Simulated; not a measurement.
Gas-phase electronic energies from the program, PBE0-D4/def2-TZVP geometries. CCSD(T)/CBS is the MP2 limit (def2-TZVPP, def2-QZVPP) plus CCSD(T) − MP2 in def2-TZVPP, frozen cores. DFT in def2-TZVPP. HSE06 is defined as in plane-wave codes. Scalar relativity is left out up to krypton. One conformer a species, not always the lowest.

`CO[CH2][ZnH]` + `CNC` → `C[N](C)[ZnH]` + `COC`  (ligand exchange at a Zn–C bond)

Question: Is it downhill or uphill in electronic energy at CCSD(T)/CBS, and by how much? (Best estimate.)

Answer: The calculation gave: Downhill: ΔE = -0.46 eV.

Question: What do these levels give: r2SCAN0-D4, PBE, BLYP, r2SCANh, HSE06, MP2/def2-SVP, CCSD(T)/def2-TZVPP, HF/def2-QZVPP, MP2/def2-QZVPP, SCS-MP2/def2-QZVPP, HF/CBS(def2), CCSD/CBS(def2)? (Estimate.)

Answer: Computed: r2SCAN0-D4 -0.46, PBE -0.42, BLYP -0.43, r2SCANh -0.47, HSE06 -0.41, MP2/def2-SVP -0.51, CCSD(T)/def2-TZVPP -0.47, HF/def2-QZVPP -0.45, MP2/def2-QZVPP -0.51, SCS-MP2/def2-QZVPP -0.49, HF/CBS(def2) -0.45, CCSD/CBS(def2) -0.45 eV.

Largest T1 diagnostic among the species: 0.015.

Leaving LDA and LC-ωPBE aside and taking each functional with its dispersion term where it has one, the values, not all of them listed here, spread over 0.07 eV, from r2SCAN-D4 to ωB97M-V. LDA lies −0.07 eV from PBE without D4.

Wall times of runs on species here (9 to 11 atoms): CCSD(T)/def2-SVP single point (2 runs), 0.8 to 1.4 s each; PBE0-D4/def2-TZVP vibrational analysis (4 runs), 36 s to 2 min each. They ran on 2 to 4 threads of Arm Neoverse V1 or Arm Neoverse V2 (where recorded). Some hosts were shared, so the times are rough. The program was a development build.
